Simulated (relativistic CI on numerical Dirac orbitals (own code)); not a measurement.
## Cm LXV: computed level list

These numbers are calculated, not measured: Dirac-Coulomb-Breit CI, separate exchange-only KLI orbitals for each configuration, a model potential for QED, unscaled Slater integrals (own radial code, finite nucleus).

Configuration list (outside the closed core [Ar] 3d10): 4s2 4p2, 4s2 4p 4d, 4s 4p3, 4s2 4d2, 4p4, 4s2 4p 4f, 4s 4p2 4d, 4s2 4f2, 4s 4p2 4f, 4p2 4d2, 4s2 4d 4f, 4s 4p 4d2, 4p3 4d, 4p2 4f2, 4s 4p 4d 4f, 4p3 4f. Levels of other configurations are missing.

The lowest level is 4s2 4p2 3P_0, with 68 % of that term; Hund's rules for 4s2 4p2 give 3P with J = 0, in agreement.

| No. | Configuration | Term | J | E (eV) | % | Next component (%) | jj configuration (%) |
| --- | --- | --- | --- | --- | --- | --- | --- |
| 1 | 4s2 4p2 | 3P | 0 | 0.00 | 68 | 32 1S | 4p1/2^2 (100) |
| 2 | 4s2 4p2 | 3P | 1 | 387.22 | 100 |  | 4p1/2 4p3/2 (100) |
| 3 | 4s2 4p2 | 1D | 2 | 393.37 | 65 | 34 3P | 4p1/2 4p3/2 (100) |
| 4 | 4s 4p3(2P°) | 3P° | 2 | 547.05 | 48 | 25 5S° | 4s 4p3/2 (98) |
| 5 | 4s 4p3(2D°) | 3D° | 1 | 568.65 | 30 | 29 1P° | 4s 4p3/2 (94) |
| 6 | 4s2 4p 4d | 3F° | 2 | 620.30 | 75 | 20 1D° | 4p1/2 4d3/2 (99) |
| 7 | 4s2 4p 4d | 3D° | 1 | 649.98 | 48 | 29 1P° | 4p1/2 4d3/2 (94) |
| 8 | 4s2 4p 4d | 3P° | 2 | 714.27 | 47 | 34 3D° | 4p1/2 4d5/2 (98) |
| 9 | 4s2 4p 4d | 3F° | 3 | 715.81 | 49 | 28 1F° | 4p1/2 4d5/2 (99) |
| 10 | 4s 4p2(1S)<2S> 4d | 3D | 1 | 781.90 | 46 | 36 5F | 4s 4p1/2^2 4d3/2 (99) |
| 11 | 4s2 4p2 | 3P | 2 | 785.33 | 61 | 33 1D | 4p3/2^2 (94) |
| 12 | 4s 4p2(1S)<2S> 4d | 3D | 2 | 788.06 | 29 | 16 5F | 4s 4p1/2^2 4d3/2 (94) |
| 13 | 4s2 4p2 | 1S | 0 | 798.99 | 67 | 32 3P | 4p3/2^2 (99) |
| 14 | 4s 4p2(1S)<2S> 4d | 3D | 3 | 871.92 | 37 | 18 5D | 4s 4p1/2^2 4d5/2 (98) |
| 15 | 4s 4p2(3P)<4P> 4d | 3F | 2 | 884.06 | 26 | 25 3D | 4s 4p1/2^2 4d5/2 (98) |
| 16 | 4s 4p3(2D°) | 3D° | 2 | 926.90 | 49 | 47 5S° | 4s 4p1/2 4p3/2^2 (98) |
| 17 | 4s 4p3(2D°) | 3D° | 3 | 940.75 | 97 | 1 4s2 4p 4d 3F° | 4s 4p1/2 4p3/2^2 (97) |
| 18 | 4s 4p3(2P°) | 3P° | 0 | 949.00 | 95 | 5 4s2 4p 4d 3P° | 4s 4p1/2 4p3/2^2 (95) |
| 19 | 4s 4p3(2P°) | 3P° | 1 | 961.36 | 42 | 18 3D° | 4s 4p1/2 4p3/2^2 (95) |
| 20 | 4s 4p3(2D°) | 1D° | 2 | 962.97 | 70 | 14 3D° | 4s 4p1/2 4p3/2^2 (91) |
| 21 | 4s2 4p 4f | 3G | 3 | 963.97 | 73 | 19 1F | 4p1/2 4f5/2 (99) |
| 22 | 4s 4p3(4S°) | 3S° | 1 | 965.70 | 36 | 25 3D° | 4s 4p1/2 4p3/2^2 (98) |
| 23 | 4s2 4p 4f | 3F | 2 | 973.50 | 46 | 31 1D | 4p1/2 4f5/2 (99) |
| 24 | 4s2 4p 4f | 3D | 3 | 994.11 | 52 | 30 3F | 4p1/2 4f7/2 (98) |
| 25 | 4s2 4p 4f | 3G | 4 | 994.47 | 42 | 31 1G | 4p1/2 4f7/2 (99) |
| 26 | 4s2 4p 4d | 3D° | 2 | 1032.69 | 49 | 20 1D° | 4p3/2 4d3/2 (90) |
| 27 | 4s2 4p 4d | 3F° | 3 | 1034.52 | 48 | 37 1F° | 4p3/2 4d3/2 (97) |
| 28 | 4s2 4p 4d | 3P° | 0 | 1035.28 | 94 | 5 4s 4p3 3P° | 4p3/2 4d3/2 (94) |
| 29 | 4s2 4p 4d | 3P° | 1 | 1035.40 | 54 | 36 3D° | 4p3/2 4d3/2 (95) |
| 30 | 4s2 4p 4d | 3F° | 4 | 1095.18 | 99 |  | 4p3/2 4d5/2 (99) |

Energies count from the lowest computed level; ° marks odd parity. Percentages are summed over parent terms; the parents shown are those of the largest component, closed shells are left out there, and <> holds an intermediate term. Filled j subshells are mostly left out of the jj labels.

The mean weight of the leading LS term, summed over parents, in these 30 levels is 58 %, and that of the leading jj configuration (from the same eigenvectors) 97 %, so jj coupling describes them better and the LS labels are nominal.

At this charge energies of transitions that change n are usually good to better than 1 %, and those within a shell (Δn = 0) to a few per cent.

LS names give the leading component of a level, which can be under half, so a name can repeat, a term be missing and a line seem to break the LS rules.

Timing: the calculation behind this needed 0.68 s (wall time) on one thread (processor not recorded).
